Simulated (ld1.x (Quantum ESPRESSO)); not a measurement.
Values are calculated unless marked as measured or tabulated.
**Hardness and transferability of assorted potentials**

Generated with ld1.x 7.5 (TM, RRKJ, ultrasoft, PAW), atompaw 4.2 or ONCVPSP 4.0.1. The cutoff is in Ry: for ld1.x and atompaw files where the sum of valence levels is converged to 10 mRy in a Bessel basis, for ONCV files where the hardest occupied wave has 1 mHa per electron of residual kinetic energy. The error is the largest all-electron minus pseudo excitation energy over each file’s own test configurations (ionisations up to +4, promotions, holes and added fractions of an electron), all of which were solved. The labels leave out finer settings (local radius, basis sizes, second energies), which also bear on the numbers. Spin-polarised tests are not counted. The rows are a selection from randomly drawn settings: files with unsolved tests, undetermined cutoffs or missed reference levels are left out.

A true bound ghost makes a file unfit for plane-wave use even where its test errors are small: the radial tests pick states by their node count and pass the ghost by.

| element | potential | cutoff (Ry) | largest error (meV) | bound ghosts |
| --- | --- | --- | --- | --- |
| B | TM semilocal, PBE, non-relativistic, rc 1.45/2.25 (sp), local p, core correction yes, reference 2s2 2p1 | 21 | +114 | none |
| C | ultrasoft, LDA (PZ), scalar-relativistic, rc 1.10/2.05/2.30 (spd), local smoothed, core correction no, reference 2s2 2p2 | 21 | +338 | none |
| V | PAW, PBE, scalar-relativistic, rc 1.45/1.45/1.35 (spd), local smoothed, core correction yes, reference 3s2 3p6 3d3 4s2 4p0 | 55 | -16 | none |
| Cd | TM, PBE, fully relativistic, rc 1.80/3.70/1.85 (spd), local s, core correction no, reference 4d10 5s2 5p0 | 70 | -599 | none |
| I | RRKJ, Wu–Cohen, scalar-relativistic, rc 1.80/1.45/1.00 (spd), local smoothed, core correction no, reference 4d10 5s2 5p4.5 | 160 | -576 | s, p |
| Bk | TM semilocal, PBE, scalar-relativistic, rc 2.88/4.20/2.50/1.10 (spdf), local s, core correction yes, reference 5f9 6d0 7s2 7p0 | 180 | -3472 | none |

Question: Fill in the row for Np: TM, LDA (PZ), scalar-relativistic, rc 2.45/4.20/3.00/1.25 (spdf), local s, core correction no, reference 5f4 6d1 7s1.75 7p0.25.

Answer: cutoff 140 Ry, largest error +274 meV, bound ghosts: none.

Run times: 7 timed runs behind this needed 0.55 to 3.3 s of wall time each (median 1.5 s), on one thread (processor not recorded).
